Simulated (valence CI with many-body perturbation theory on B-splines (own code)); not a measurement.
**Energy levels of At53+**

Method: relativistic CI+MBPT: four valence electrons over a frozen Dirac-Fock core [Ar] 3d10, radial functions for each j: 11 s, 11 p, 10 d, 8 f, 5 g, 2 h, with the one-electron correlation potential Σ1, the two-electron term Σ2, the three-electron term Σ3, Breit, model QED; selected CI, second order for the rest, scaled by the run's own slope (own B-spline code, finite nucleus).

The last digits are not significant, and no measured levels were compared; by estimate large intervals hold to a few tenths of a per cent, small ones and those within an open d or f shell to about a per cent. Among the levels kept, up to 420 cm⁻¹ of a level comes from second order outside the variational space, and about a tenth of that is noise between levels of different J, which matters for small intervals.

Levels 46 to 90 of 182, with energies above the lowest level, (4s^2 4p1/2^2) J=0. "Leading %" is the weight of the configuration and term that name the level; weights of strongly mixed levels are sums over their largest components and can fall short. In the jj column 3d3/2^4 stands for four electrons in 3d with j = 3/2. Lifetimes count E1, E2, E3, M1 and M2 decay at the calculated energies, and are blank where another channel may lead or the interval is too uncertain; long ones can be off by a factor of two.

```
No.  Configuration  Term  J  E (Ry)  Leading %      g  Lifetime                   Leading jj
 46        4s4p²4d    ³G  3  54.054         44  0.948    419 fs  4s 4p1/2 4p3/2 4d3/2 (95 %)
 47          4s4p³   ³P°  2  54.210         50  1.443    556 fs            4s 4p3/2^3 (96 %)
 48        4s4p²4d    ⁵D  4  54.673         48  1.390   99.0 ps  4s 4p1/2 4p3/2 4d5/2 (99 %)
 49        4s4p²4d    ³D  1  54.997         48  0.961    213 fs  4s 4p1/2 4p3/2 4d3/2 (89 %)
 50        4s4p²4d    ³P  0  55.348         74           226 fs  4s 4p1/2 4p3/2 4d3/2 (84 %)
 51        4s4p²4d    ³F  2  55.403         35  0.979    190 fs  4s 4p1/2 4p3/2 4d3/2 (87 %)
 52          4s4p³   ¹P°  1  55.566         37  1.189    263 fs            4s 4p3/2^3 (97 %)
 53        4s4p²4d    ³G  5  55.588         60  1.272   43.5 ps  4s 4p1/2 4p3/2 4d5/2 (98 %)
 54        4s4p²4d    ³P  2  55.665         37  1.381   1.46 ps  4s 4p1/2 4p3/2 4d5/2 (96 %)
 55        4s4p²4d    ³F  3  56.176         42  1.250   1.31 ps  4s 4p1/2 4p3/2 4d5/2 (94 %)
 56        4s4p²4d    ³D  3  56.583         60  1.297    929 fs  4s 4p1/2 4p3/2 4d5/2 (94 %)
 57        4s4p²4d    ³P  1  56.594         42  1.172   1.02 ps  4s 4p1/2 4p3/2 4d5/2 (85 %)
 58        4s4p²4d    ¹G  4  56.783         44  1.153   1.78 ps  4s 4p1/2 4p3/2 4d5/2 (92 %)
 59        4s4p²4d    ¹D  2  56.805         36  1.110   1.15 ps  4s 4p1/2 4p3/2 4d5/2 (89 %)
 60        4s4p²4d    ³D  3  57.240         41  1.233    472 fs  4s 4p1/2 4p3/2 4d5/2 (96 %)
 61        4s4p²4d    ³F  4  57.358         51  1.163    643 fs  4s 4p1/2 4p3/2 4d5/2 (93 %)
 62        4s4p²4f   ³F°  2  57.414         42  0.634   1.69 ps      4s 4p1/2^2 4f5/2 (98 %)
 63        4s4p²4d    ³D  1  57.438         42  0.890    870 fs  4s 4p1/2 4p3/2 4d5/2 (95 %)
 64        4s4p²4f   ³F°  3  57.476         28  1.068   2.39 ps      4s 4p1/2^2 4f5/2 (95 %)
 65        4s4p²4d    ³P  1  57.970         30  1.357    702 fs  4s 4p1/2 4p3/2 4d5/2 (96 %)
 66        4s4p²4d    ³P  0  58.039         47           755 fs  4s 4p1/2 4p3/2 4d5/2 (89 %)
 67        4s4p²4d    ³D  2  58.078         43  1.163    526 fs  4s 4p1/2 4p3/2 4d5/2 (94 %)
 68        4s4p²4d    ¹F  3  58.197         43  1.061    451 fs  4s 4p1/2 4p3/2 4d5/2 (93 %)
 69        4s4p²4d    ³P  2  58.393         41  1.172    362 fs  4s 4p1/2 4p3/2 4d5/2 (92 %)
 70        4s4p²4f   ³F°  4  58.451         37  1.261   3.32 ps      4s 4p1/2^2 4f7/2 (98 %)
 71        4s4p²4f   ³G°  3  58.730         26  1.006   2.97 ps      4s 4p1/2^2 4f7/2 (95 %)
 72         4s²4d²    ³F  2  59.540         64  0.792    151 fs          4s^2 4d3/2^2 (89 %)
 73         4s²4d²    ³P  0  60.305         63           152 fs          4s^2 4d3/2^2 (89 %)
 74         4s²4d²    ³F  3  62.120         71  1.061    348 fs      4s^2 4d3/2 4d5/2 (71 %)
 75         4s²4d²    ¹G  4  62.250         50  1.045    413 fs      4s^2 4d3/2 4d5/2 (63 %)
 76         4s²4d²    ³P  2  62.530         35  1.107    299 fs      4s^2 4d3/2 4d5/2 (77 %)
 77         4s²4d²    ³P  1  62.798         92  1.501    260 fs      4s^2 4d3/2 4d5/2 (92 %)
 78          4p³4d   ³F°  2  62.844         30  1.022   1.25 ps   4p1/2^2 4p3/2 4d3/2 (92 %)
 79        4s²4p4f    ³F  3  63.044         30  0.997    719 fs      4s^2 4p3/2 4f5/2 (71 %)
 80          4p³4d   ³P°  0  63.154         59          1.07 ps   4p1/2^2 4p3/2 4d3/2 (94 %)
 81        4s²4p4f    ³D  2  63.308         41  0.978   1.12 ps      4s^2 4p3/2 4f5/2 (81 %)
 82          4p³4d   ³D°  1  63.375         32  1.108    853 fs   4p1/2^2 4p3/2 4d3/2 (95 %)
 83        4s²4p4f    ³D  1  63.442         96  0.501   2.49 ps      4s^2 4p3/2 4f5/2 (96 %)
 84        4s²4p4f    ³F  4  63.510         58  1.163   1.62 ps      4s^2 4p3/2 4f7/2 (61 %)
 85          4p³4d   ³F°  3  63.524         26  1.094    676 fs   4p1/2^2 4p3/2 4d3/2 (90 %)
 86        4s²4p4f    ³D  3  64.021         43  1.165   2.94 ps      4s^2 4p3/2 4f7/2 (94 %)
 87        4s²4p4f    ³G  5  64.041         97  1.198   2.49 ps      4s^2 4p3/2 4f7/2 (97 %)
 88         4s²4d²    ³F  4  64.177         44  1.129    810 fs      4s^2 4p3/2 4f5/2 (36 %)
 89            4p⁴    ³P  1  64.535         92  1.447    243 fs         4p1/2 4p3/2^3 (92 %)
 90            4p⁴    ¹D  2  64.574         60  1.138    310 fs         4p1/2 4p3/2^3 (86 %)
```

A run of the calculation behind this needed 2.8 min on one thread of Arm Neoverse V1. The host was shared with other jobs.
